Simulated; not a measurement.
Program: an electronic-structure code.

Input file:

```yaml
crystal:
  periodic: [false, false, false]
  atoms:
    - { symbol: O, position_ang: [-0.310135, -1.231567, -1.700075] }
    - { symbol: C, position_ang: [0.321, -0.500762, -0.546876] }
    - { symbol: Si, position_ang: [0.994974, -2.003161, 0.561747] }
    - { symbol: "N", position_ang: [-0.907066, 0.396535, 0.014772] }
    - { symbol: C, position_ang: [-0.826408, 1.842089, -0.701665] }
    - { symbol: Si, position_ang: [-0.370169, 1.795463, 1.054867] }
    - { symbol: H, position_ang: [-1.210217, -1.443879, -1.262194] }
    - { symbol: H, position_ang: [1.097633, 0.171239, -0.93068] }
    - { symbol: H, position_ang: [2.378226, -1.8978, 0.641628] }
    - { symbol: H, position_ang: [0.619613, -1.789421, 1.904755] }
    - { symbol: H, position_ang: [0.450455, -3.198467, 0.00238] }
    - { symbol: H, position_ang: [0.00282, 1.994411, -1.420085] }
    - { symbol: H, position_ang: [-1.810138, 2.174958, -1.087662] }
    - { symbol: H, position_ang: [0.96446, 1.886326, 1.367665] }
    - { symbol: H, position_ang: [-1.061822, 2.002722, 2.302241] }
magnetization:
  spin_polarized: true
basis:
  gaussian: { orbitals: STO-3G }
hamiltonian:
  xc: b3lyp
  dispersion: d4
md:
  timestep: 0.5
  n_steps: 25
  ensemble: nve
  temperature: 2000.0
  initial_velocities: maxwell_boltzmann
  seed: 595346
  masses: [{ species: O, mass: 0.0 }]
```

Run as:

```bash
$ dft run input.yaml --threads 1 --pin off --max-ram 2048MiB --backend cpu --events-out ev --progress --plain --runs-dir out
```

What happens when this is run?

The program refused the input.

```
Error: invalid value for `md.masses[].mass`: must be finite and > 0; got 0 u
```

Time and hardware: the B3LYP-D4/STO-3G dynamics run behind this (15 atoms in its input) lasted 0.03 s of wall time on one thread of Arm Neoverse V1. The host was shared, so the time is rough. The program was a development build.
